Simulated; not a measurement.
Species: the seaborgium ion Sg4+. Configuration: [Rn] 5f14 6d2. Calculated with a radial shooting solver on a logarithmic mesh with Libxc functionals: scalar-relativistic Kohn-Sham, LDA (Slater exchange, VWN5 correlation), spin-polarised, spherical densities, finite nucleus; open shells are filled with parallel spins first (spin-orbit coupling, left out, can overturn this in heavy ions); Fermi nuclear charge, rms radius 5.97 fm (estimated from 0.836 A^(1/3) + 0.57 fm).

Normalised radial functions P(r) = r R(r), r in bohr:

r           6p up
0.001354   0.0070
0.001835   0.0110
0.002467   0.0172
0.003344   0.0270
0.004496   0.0413
0.006093   0.0627
0.008192   0.0914
0.0111     0.1288
0.01505    0.1698
0.02023    0.2005
0.02742    0.1988
0.03686    0.1347
0.04996   -0.0108
0.06716   -0.1888
0.09102   -0.2784
0.1224    -0.1329
0.1659     0.2098
0.223      0.3821
0.3022     0.0625
0.4063    -0.4525
0.5507    -0.4506
0.7404     0.2211
1.003      0.9020
1.349      0.9975
1.828      0.6320
2.458      0.2460
3.331      0.0509
4.479      0.0051
6.07       0.0002

6p up: eigenvalue -81.244 eV, 4 radial nodes at r = 0.0490, 0.139, 0.313, 0.682 bohr, <r> = 1.35 bohr, 90 % of the charge inside 1.93 bohr.

Cost: the calculation behind this took 0.46 s of wall time on one thread (processor not recorded).
